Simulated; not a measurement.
All-electron atom: Ar12+ in [He] 2s1.5 2p2 3s0.5 (fractional occupations, a model configuration). All-electron calculation, scalar-relativistic Kohn-Sham, BLYP, spin-unpolarised, spherical densities, finite nucleus; Fermi nuclear charge, rms radius 3.4274 fm. Program: a radial shooting solver on a logarithmic mesh with Libxc functionals.

Normalised radial functions P(r) = r R(r), r in bohr:

r,1s,2p
0.006479,0.8795,0.0091
0.008237,1.0810,0.0143
0.01039,1.3088,0.0222
0.01321,1.5784,0.0347
0.01679,1.8776,0.0541
0.02134,2.1951,0.0836
0.02713,2.5105,0.1279
0.03449,2.7925,0.1932
0.04384,2.9989,0.2870
0.05574,3.0806,0.4176
0.07085,2.9917,0.5918
0.09007,2.7067,0.8118
0.1145,2.2393,1.0689
0.1444,1.6752,1.3287
0.1836,1.0797,1.5639
0.2334,0.5825,1.7018
0.2967,0.2510,1.6772
0.3771,0.0813,1.4592
0.4794,0.0184,1.0857
0.6095,0.0026,0.6641
0.7748,0.0002,0.3174
0.985,0.0000,0.1109
1.252,0.0000,0.0260
1.579,0.0000,0.0040
2.007,0.0000,0.0003
2.552,0.0000,0.0000
3.244,0.0000,0.0000
4.124,0.0000,0.0000
5.243,0.0000,0.0000

1s: eigenvalue -3657.7 eV, 0 radial nodes, <r> = 0.0853 bohr, 90 % of the charge inside 0.152 bohr. 2p: eigenvalue -662.76 eV, 0 radial nodes, <r> = 0.326 bohr, 90 % of the charge inside 0.527 bohr.

Time and hardware: the calculation behind this took 0.06 s of wall time on one thread (processor not recorded).
